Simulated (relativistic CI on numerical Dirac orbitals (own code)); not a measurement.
# One change at a time: No XLIV

Base calculation: Dirac-Coulomb-Breit CI, KLI orbitals optimised for each configuration, model QED (radiative potential, 1s self-energy scaled to tabulated hydrogen-like ionisation energies), unscaled Slater integrals.

Configurations in the expansion (outside the closed core [Ar] 3d10): 4s2 4p6 4d10 4f13, 4s2 4p6 4d9 4f14, 4s2 4p6 4d10 4f12 5s, 4s2 4p6 4d10 4f11 5s2, 4s2 4p6 4d10 4f12 5p, 4s2 4p5 4d10 4f14, 4s2 4p6 4d10 4f11 5s 5p, 4s2 4p6 4d10 4f12 5d, 4s2 4p6 4d9 4f13 5s, 4s2 4p6 4d10 4f11 5p2, 4s2 4p6 4d9 4f12 5s2, 4s 4p6 4d10 4f14, 4s2 4p6 4d8 4f14 5s, 4s2 4p6 4d10 4f12 5f, 4s2 4p6 4d9 4f13 5p, 4s2 4p6 4d10 4f12 6s. Levels of other configurations are missing.

The lowest level and the first level of each name with at least 55 % of one term (blank where a level has no safe partner in the second run):

```
                        Level  Base (eV)  Shift (eV)
    4s2 4p6 4d10 4f13 2F°_7/2      0.000       0.000
    4s2 4p6 4d10 4f13 2F°_5/2     21.973      -0.073
 4s2 4p6 4d10 4f12 5s 4H_13/2    303.482      -1.736
 4s2 4p6 4d10 4f12 5s 2H_11/2    305.366      -1.733
  4s2 4p6 4d10 4f12 5s 4F_9/2    305.675      -1.734
  4s2 4p6 4d10 4f12 5s 4H_9/2    325.474      -1.808
 4s2 4p6 4d10 4f12 5s 4H_11/2    325.492      -1.807
  4s2 4p6 4d10 4f12 5s 4F_7/2    327.383      -1.809
  4s2 4p6 4d10 4f12 5s 4F_5/2    328.649      -1.807
  4s2 4p6 4d10 4f12 5s 4P_5/2    334.459      -1.808
 4s2 4p6 4d10 4f12 5s 2I_13/2    336.231      -1.806
 4s2 4p6 4d10 4f12 5s 2I_11/2    336.355      -1.806
  4s2 4p6 4d10 4f12 5s 4P_3/2    338.511      -1.807
  4s2 4p6 4d10 4f12 5s 2P_1/2    339.847      -1.805
  4s2 4p6 4d10 4f12 5s 4H_7/2    348.126      -1.882
  4s2 4p6 4d10 4f12 5s 2S_1/2    369.514      -1.877
4s2 4p6 4d10 4f12 5p 4G°_11/2    394.905      -0.437
4s2 4p6 4d10 4f12 5p 2K°_13/2    427.597      -0.506
4s2 4p6 4d10 4f12 5p 2H°_11/2    428.152      -0.508
      4s2 4p6 4d9 4f14 2D_5/2    440.330      +0.099
      4s2 4p6 4d9 4f14 2D_3/2    518.675      -0.057
4s2 4p6 4d10 4f12 5p 4I°_15/2    549.378      -0.441
```

At this charge energies of transitions that change n are usually good to better than 1 %, and those within a shell (Δn = 0) to a few per cent.

One thing was changed in a second run, which moved the levels as shown. Which?
A. non-relativistic limit
B. configuration mixing switched off
C. Breit term removed
D. QED terms removed

D. QED terms removed. QED shifts follow the density of s (and p1/2) electrons at the nucleus, so configurations move by their count of such electrons; where none moves, the smaller shifts of p3/2 electrons and of j = l + 1/2 against j = l − 1/2 set the pattern.

LS names give the leading component of a level, which can be under half, so a name can repeat, a term be missing and a line seem to break the LS rules.

Time and hardware: of two timed runs behind this, the shorter needed 2.5 s of wall time and the longer 2.9 s, on one thread (processor not recorded).
